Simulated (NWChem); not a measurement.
```
     SMILES  formula       geometry optimised at
-  --------  -------  --------------------------
A    [SbH3]     SbH3       PBE0-D3(BJ)/def2-TZVP
B       BOC    CH5BO  B3LYP/6-31G* (spherical d)
C   [F][Cs]      CsF       PBE0-D3(BJ)/def2-TZVP
D  F[SiH2]F   SiH2F2         PBE-D3(BJ)/def2-SVP
```

Question: Rank by vertical ionisation energy (ΔSCF), lowest first, as NWChem gives it at PBE/def2-TZVP; def2 core potentials past Kr. Flexible species stand in one conformer each, which need not be the lowest.

Answer: C (9.46 eV), A (9.85 eV), B (10.79 eV), D (12.17 eV)
